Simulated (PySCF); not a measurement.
Relative stability

Two relaxed structures of C2H3BS, singlet (PBE0-D4/def2-TZVP; forces vanish, vibrations not checked).

A:

```xyz
7
angstrom
S -1.9740 0.9672 0.0103
B -0.3518 0.2494 0.0948
C 0.9653 0.1464 0.7436
C 0.7487 -0.6328 -0.3261
H -2.4038 0.2865 -1.0654
H 1.7489 0.3564 1.4579
H 1.2668 -1.3740 -0.9184
```

B:

| atom | x (Å) | y (Å) | z (Å) |
| --- | --- | --- | --- |
| S1 | -1.7149 | 1.5243 | -0.5805 |
| B2 | -0.5106 | 0.4934 | -0.3049 |
| C3 | 1.4348 | -0.3600 | 1.0031 |
| C4 | 0.6183 | -0.4731 | -0.0471 |
| H5 | 2.2428 | -1.0635 | 1.1748 |
| H6 | 1.3241 | 0.4397 | 1.7276 |
| H7 | 0.7705 | -1.2929 | -0.7459 |

Computed with PySCF 2.14 with density fitting (its default auxiliary sets; JK sets also for MP2 and CCSD(T)) (basis: def2-TZVPP); correlated methods freeze the cores. B3LYP uses VWN-RPA correlation.

Task: Which structure is lower at CCSD(T), and by how much? (To be estimated.)

Result: Computed: B, by 1.084 eV (electronic energy, against the other). By their contacts, A is C₂H₃BS ([SH][B]1[CH][CH]1) and B is C₂H₃BS ([CH2][CH][B][S]).

All methods give the same order:

| method | E(B) − E(A) (eV) |
| --- | --- |
| PBE-D4 | -0.940 |
| r2SCAN-D4 | -0.951 |
| PBE0-D4 | -0.851 |
| B3LYP-D4 | -1.066 |
| wB97M-V | -0.892 |
| HF | -0.982 |
| MP2 | -1.022 |
| CCSD | -1.028 |
| CCSD(T) | -1.084 |

No T1 diagnostic of these runs exceeds 0.017. The restricted Hartree–Fock reference is unstable towards an unrestricted one at one or more of these structures.

Labels in which every atom is bracketed show which atoms are joined, not bond orders.

For scale, one of the runs: CCSD(T)/def2-TZVPP, 177 basis functions, launched by `OMP_NUM_THREADS=2 python run.py`. The run took 6.9 min on 2 CPU threads of an Arm Neoverse V1 (shared host), with 1.6 GiB of host memory at its peak.
